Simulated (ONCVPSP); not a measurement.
# erbium (Er) ONCV: all-electron and pseudo phase curves

ONCVPSP 4.0.1 input, shortened (lines: element, Z, core and valence counts, functional; n l f; lmax; l rc ep ncon nbas qcut; lloc lpopt rc5 dvloc0; l nproj debl; icmod fcfact rcfact), PBE, scalar-relativistic:

```
  Er 68.00    9    3        4      upf
    1    0    2.00
    2    0    2.00
    2    1    6.00
    3    0    2.00
    3    1    6.00
    3    2   10.00
    4    0    2.00
    4    1    6.00
    4    2   10.00
    4    3   12.00
    5    0    2.00
    5    1    6.00
    3
    0    1.45    0.00    5    8    5.60
    1    1.70    0.00    4    7    5.20
    2    1.45    0.26    3    7    7.60
    3    0.85    0.00    4    8   24.20
    4    5    0.80    3.00
    0    2    2.00
    1    2    3.50
    2    1    0.30
    3    2    2.30
    1    0.40    0.00
```

In the s channel the program set the typed energies aside and used -2.437, 0.250 Ha. In the d channel the program set the typed energies aside and used 0.050 Ha.

The phase is arctan(r·R′/R) of the radial function R(r), unwrapped; energies in Ha, scanned from -4 to 5 Ha. A pole is an energy at which the radial function vanishes at the test radius. The pseudo phase is shifted by a multiple of π to meet the all-electron one at the reference energy, and phase errors are pseudo minus all-electron; the curves can meet again beyond the range given. Levels narrower than the energy grid can be missing from the lists of poles.

| channel | radius (bohr) | reference energy (Ha) | poles, all-electron | poles, pseudo | unbroken range about the reference energy with phases within 0.05 rad | phase error 1 Ha above the reference energy (rad) |
| --- | --- | --- | --- | --- | --- | --- |
| s | 1.48 | -2.44 | -0.38 | -0.38 | below 4.9 | -0.000 |
| p | 1.72 | -1.50 | -0.10 | -0.10 | the whole range | -0.000 |
| d | 1.48 | 0.05 | 4.17 | 2.37 | below 1.7 | -0.018 |
| f | 0.86 | -0.64 | 2.35 | 2.35 | the whole range | +0.000 |

Note: ghosts flagged at negative energy: s at -333.0 eV (a further GHOST(-) flag falls on a real empty level of the atom); GHOST(+) flagged for p at 40.9 eV. A true bound ghost makes a file unfit for plane-wave use.

Phases in the s channel:

```
E (Ha)  all-electron  pseudo
 -3.98         0.386   0.386
 -3.50        -0.249  -0.249
 -3.02        -0.829  -0.829
 -2.54        -1.147  -1.147
 -2.06        -1.318  -1.318
 -1.58        -1.423  -1.423
 -1.10        -1.494  -1.494
 -0.62        -1.548  -1.548
 -0.14        -1.592  -1.592
  0.34        -1.631  -1.631
  0.82        -1.668  -1.668
  1.30        -1.706  -1.706
  1.78        -1.746  -1.747
  2.26        -1.794  -1.794
  2.74        -1.853  -1.854
  3.22        -1.933  -1.935
  3.70        -2.051  -2.056
  4.18        -2.247  -2.259
  4.66        -2.601  -2.633
```

Timing: the ONCVPSP run behind this took 3.9 s on one thread (processor not recorded).
